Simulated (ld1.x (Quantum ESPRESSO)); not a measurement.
# Building the PAW potential for Es (BLYP, scalar-relativistic).

ld1.x (Quantum ESPRESSO) 7.5 was run on this input:

```
&input
   title='Es', zed=99., rel=1, dft='BLYP', iswitch=3,
   config='[Rn] 5f11 6d0 7s1.75 7p0.25',
   nld=4, rlderiv=3.60, eminld=-6.0, emaxld=5.0, deld=0.02
 /
 &inputp
   pseudotype=3, lpaw=.true., tm=.true., lloc=-1, rcloc=3.15,
   nlcc=.true., new_core_ps=.true., rcore=1.00,
   which_augfun='BESSEL', rmatch_augfun=1.15,
   file_pseudopw='Es.UPF', file_wfcaegen='ae.wfc', file_wfcncgen='nc.wfc', file_beta='beta', file_chi='chi', file_wfcusgen='us.wfc'
 /
8
6S  1  0   2.00   0.00  2.25  2.55  0.0
7S  2  0   1.75   0.00  2.25  2.55  0.0
6P  2  1   6.00   0.00  2.75  3.30  0.0
7P  3  1   0.25   0.00  2.75  3.30  0.0
6D  3  2   0.00   0.00  2.25  2.55  0.0
6D  3  2   0.00   2.70  2.25  2.55  0.0
5F  4  3  11.00   0.00  1.05  1.25  0.0
5F  4  3   0.00   3.85  1.05  1.25  0.0
 &test
   configts(1)='5f11 6s2 6p6 6d0 7s1.75 7p0.25'
 /
```

Command:

```bash
ld1.x < Es.in > Es.out
```

Resulting log (shortened: banner, matrices, multipoles, cross overlaps and the repeated all-electron block are left out):

```
Program LD1 v.7.5
     --------------------------- All-electron run ----------------------------

     Es
     scalar relativistic calculation

     atomic number is 99.00
     dft =BLYP   lsd =0 sic =0 latt =0  beta=0.20 tr2=1.0E-14
     Exchange-correlation= BLYP
                           (   1   3   1   3   0   0   0)
     mesh =1297 r(mesh) =  99.97100 a.u. xmin = -7.00 dx = 0.01250
     1 Ry =  13.60569312 eV, c = 137.03599908

     n l     nl                  e(Ry)          e(Ha)          e(eV)
     1 0     1S 1( 2.00)    -10244.7769     -5122.3884   -139387.2899
     2 0     2S 1( 2.00)     -1971.3856      -985.6928    -26822.0675
     2 1     2P 1( 6.00)     -1587.8452      -793.9226    -21603.7346
     3 0     3S 1( 2.00)      -509.0647      -254.5324     -6926.1783
     3 1     3P 1( 6.00)      -404.5309      -202.2654     -5503.9230
     4 0     4S 1( 2.00)      -135.0221       -67.5111     -1837.0693
     4 1     4P 1( 6.00)      -101.0353       -50.5176     -1374.6549
     3 2     3D 1(10.00)      -324.7833      -162.3917     -4418.9021
     5 0     5S 1( 2.00)       -30.8740       -15.4370      -420.0622
     5 1     5P 1( 6.00)       -20.0198       -10.0099      -272.3839
     4 2     4D 1(10.00)       -70.6660       -35.3330      -961.4598
     6 0     6S 1( 2.00)        -4.2980        -2.1490       -58.4770
     5 2     5D 1(10.00)        -9.6806        -4.8403      -131.7109
     4 3     4F 1(14.00)       -39.7525       -19.8762      -540.8602
     6 1     6P 1( 6.00)        -1.8250        -0.9125       -24.8308
     5 3     5F 1(11.00)        -0.3521        -0.1760        -4.7905
     6 2     6D 1( 0.00)        -0.0648        -0.0324        -0.8815
     7 0     7S 1( 1.75)        -0.3134        -0.1567        -4.2647
     7 1     7P 1( 0.25)        -0.0732        -0.0366        -0.9953

     final scf error:  9.3E-15 reached in  42 iterations

     Etot =  -67664.782539 Ry,  -33832.391270 Ha, -920626.266460 eV

     Ekin =   82671.722046 Ry,   41335.861023 Ha, 1124806.080103 eV
     Encl = -174155.130958 Ry,  -87077.565479 Ha,-2369501.267604 eV
     Eh   =   24902.350537 Ry,   12451.175269 Ha,  338813.739454 eV
     Exc  =   -1083.724165 Ry,    -541.862082 Ha,  -14744.818413 eV

     normalization and overlap integrals

     s(1S/1S) =  1.000000  <r> =   0.0122  <r2> =    0.0002  r(max) =   0.0070
     s(2S/2S) =  1.000000  <r> =   0.0510  <r2> =    0.0031  r(max) =   0.0431
     s(2P/2P) =  1.000000  <r> =   0.0487  <r2> =    0.0029  r(max) =   0.0375
     s(3S/3S) =  1.000000  <r> =   0.1320  <r2> =    0.0200  r(max) =   0.1215
     s(3P/3P) =  1.000000  <r> =   0.1382  <r2> =    0.0222  r(max) =   0.1262
     s(4S/4S) =  1.000000  <r> =   0.2837  <r2> =    0.0908  r(max) =   0.2705
     s(4P/4P) =  1.000000  <r> =   0.3093  <r2> =    0.1086  r(max) =   0.2952
     s(3D/3D) =  1.000000  <r> =   0.1262  <r2> =    0.0186  r(max) =   0.1046
     s(5S/5S) =  1.000000  <r> =   0.5770  <r2> =    0.3721  r(max) =   0.5515
     s(5P/5P) =  1.000000  <r> =   0.6548  <r2> =    0.4812  r(max) =   0.6172
     s(4D/4D) =  1.000000  <r> =   0.3197  <r2> =    0.1175  r(max) =   0.2952
     s(6S/6S) =  1.000000  <r> =   1.2751  <r2> =    1.8195  r(max) =   1.1675
     s(5D/5D) =  1.000000  <r> =   0.7578  <r2> =    0.6522  r(max) =   0.6907
     s(4F/4F) =  1.000000  <r> =   0.3101  <r2> =    0.1117  r(max) =   0.2541
     s(6P/6P) =  1.000000  <r> =   1.6362  <r2> =    3.0313  r(max) =   1.4260
     s(5F/5F) =  1.000000  <r> =   1.1628  <r2> =    1.7114  r(max) =   0.8436
     s(6D/6D) =  1.000000  <r> =   3.9796  <r2> =   20.7558  r(max) =   2.4106
     s(7S/7S) =  1.000000  <r> =   3.8380  <r2> =   16.8154  r(max) =   3.1736
     s(7P/7P) =  1.000000  <r> =   6.4942  <r2> =   49.5017  r(max) =   5.1033

     ------------------------ End of All-electron run ------------------------

     --------------------- Generating PAW atomic setup --------------------

      Generating local potential from pseudized AE potential:
      Matching radius rcloc =   3.1500

      Local pseudo, rcloc= 3.174 Estimated cut-off energy=     2.45 Ry

      Computing core charge for nlcc:

       r > 1.00 : true rho core
      Core charge pseudized with two Bessel functions
      Integrated core pseudo-charge :  27.53
      Wfc-us  6S rcutus= 2.534  Estimated cut-off energy=     9.13 Ry
      Wfc-us  7S rcutus= 2.534  Estimated cut-off energy=    18.49 Ry
      Wfc-us  6P rcutus= 3.336  Estimated cut-off energy=     8.02 Ry
      Wfc-us  7P rcutus= 3.336  Estimated cut-off energy=    15.00 Ry
      Wfc-us  6D rcutus= 2.534  Estimated cut-off energy=    17.31 Ry
      Wfc-us  6D rcutus= 2.534  Estimated cut-off energy=    30.81 Ry
      Wfc-us  5F rcutus= 1.258  Estimated cut-off energy=    99.30 Ry
      Wfc-us  5F rcutus= 1.258  Estimated cut-off energy=   142.06 Ry

     Required augmentation: BESSEL   radius:    1.150000
     Suggested rho cutoff for augmentation: 116.29 Ry

     Estimated PAW energy =-1328.325912 Ryd

     ------------------- End of pseudopotential generation -------------------

     Computing logarithmic derivative in   3.61883
     Computing logarithmic derivative in   3.61883
     Computing the partial wave expansion
     R is outside the sphere for l=    0 j= 0.00
     R is outside the sphere for l=    0 j= 0.00
     R is outside the sphere for l=    1 j= 0.00
     R is outside the sphere for l=    1 j= 0.00
     R is outside the sphere for l=    2 j= 0.00
     R is outside the sphere for l=    2 j= 0.00
     R is outside the sphere for l=    3 j= 0.00
     R is outside the sphere for l=    3 j= 0.00

     ---------------------- Testing the pseudopotential ----------------------

     Es
     scalar relativistic calculation

     atomic number is 99.00   valence charge is 21.00
     dft = SLA  LYP  B88  BLYP   lsd =0 sic =0 latt =0  beta=0.20 tr2=1.0E-14
     mesh =1297 r(mesh) =  99.97100 xmin = -7.00 dx = 0.01250

     n l     nl             e AE (Ry)        e PS (Ry)    De AE-PS (Ry)
     4 3     5F   1(11.00)       -0.35209       -0.35167       -0.00042
     1 0     6S   1( 2.00)       -4.29798       -4.29753       -0.00045
     2 1     6P   1( 6.00)       -1.82503       -1.82449       -0.00054
     3 2     6D   1( 0.00)       -0.06479       -0.06469       -0.00010
     2 0     7S   1( 1.75)       -0.31345       -0.31342       -0.00003
     3 1     7P   1( 0.25)       -0.07315       -0.07325        0.00010

     eps = 6.3E-15  iter = 22

     Etot =  -67664.782539 Ry,  -33832.391270 Ha, -920626.266460 eV
     Etotps = -1328.325913 Ry,    -664.162956 Ha,  -18072.794736 eV

     Ekin =     576.089016 Ry,     288.044508 Ha,    7838.090363 eV
     Encl =   -1091.246130 Ry,    -545.623065 Ha,  -14847.159966 eV
     Ehrt =     270.556617 Ry,     135.278309 Ha,    3681.110306 eV
     Ecxc =   -1083.725416 Ry,    -541.862708 Ha,  -14744.835440 eV
     (Ecc =     -90.129454 Ry,     -45.064727 Ha,   -1226.273695 eV)

     ---------------------- End of pseudopotential test ----------------------
```

Generation and configuration tests took about 2 s on one core of a shared server CPU.
